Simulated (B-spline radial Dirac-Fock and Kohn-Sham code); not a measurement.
# Magnetic form factor of the 4d shell of Hs⁶⁴⁺

System: the Hs⁶⁴⁺ ion in the configuration [Kr] 4d8 (predicted ground configuration).

Input of the calculation (task.json; shells as n, l, electrons):

```json
{"items": [{
  "Z": 108,
  "q": 64,
  "cfg": [[1, 0, 2], [2, 0, 2], [2, 1, 6], [3, 0, 2], [3, 1, 6], [3, 2, 10], [4, 0, 2], [4, 1, 6], [4, 2, 8]],
  "A": 269,
  "rrms": 5.9666,
  "do": ["scatter"],
  "s": [0.0, 0.05, 0.1, 0.15, 0.2, 0.25, 0.3, 0.35, 0.4, 0.45, 0.5, 0.6, 0.7, 0.8, 0.9, 1.0, 1.1, 1.2, 1.4, 1.6, 1.8, 2.0, 2.5, 3.0, 3.5, 4.0, 5.0, 6.0],
  "pz": [0, 0.1, 0.2, 0.3, 0.4, 0.5, 0.6, 0.8, 1.0, 1.2, 1.4, 1.6, 1.8, 2.0, 2.5, 3.0, 4.0, 5.0, 7.0, 10.0, 15.0, 20.0, 30.0, 40.0, 60.0, 100.0],
  "hv_scatter": [1000, 5000, 8047.8, 17479.3, 20000, 50000, 100000, 200000]
}]}
```

Launch: `python xray_run.py task.json out`

Calculated with a radial B-spline solver, using configuration-average Dirac-Fock orbitals. ⟨j_K⟩ is the integral of the 4d radial density with the spherical Bessel function j_K(4πsr), s = sin θ/λ.

| s (Å⁻¹) | ⟨j0⟩ | ⟨j2⟩ | ⟨j4⟩ |
| --- | --- | --- | --- |
| 0 | 1.0000 | 0.0000 | 0.0000 |
| 0.05 | 0.9987 | 0.0005 | 0.0000 |
| 0.1 | 0.9947 | 0.0021 | 0.0000 |
| 0.15 | 0.9881 | 0.0047 | 0.0000 |
| 0.2 | 0.9790 | 0.0084 | 0.0000 |
| 0.25 | 0.9673 | 0.0130 | 0.0001 |
| 0.3 | 0.9533 | 0.0185 | 0.0001 |
| 0.35 | 0.9369 | 0.0249 | 0.0002 |
| 0.4 | 0.9183 | 0.0322 | 0.0004 |
| 0.45 | 0.8976 | 0.0401 | 0.0006 |
| 0.5 | 0.8749 | 0.0488 | 0.0009 |
| 0.6 | 0.8243 | 0.0677 | 0.0018 |
| 0.7 | 0.7679 | 0.0883 | 0.0033 |
| 0.8 | 0.7069 | 0.1097 | 0.0054 |
| 0.9 | 0.6428 | 0.1313 | 0.0082 |
| 1 | 0.5771 | 0.1522 | 0.0119 |
| 1.1 | 0.5112 | 0.1718 | 0.0165 |
| 1.2 | 0.4463 | 0.1895 | 0.0219 |
| 1.4 | 0.3244 | 0.2172 | 0.0354 |
| 1.6 | 0.2186 | 0.2325 | 0.0515 |

Radial moments of the shell: ⟨r²⟩ = 0.07192, ⟨r⁴⟩ = 0.007564, ⟨r⁶⟩ = 0.001040 in powers of bohr.
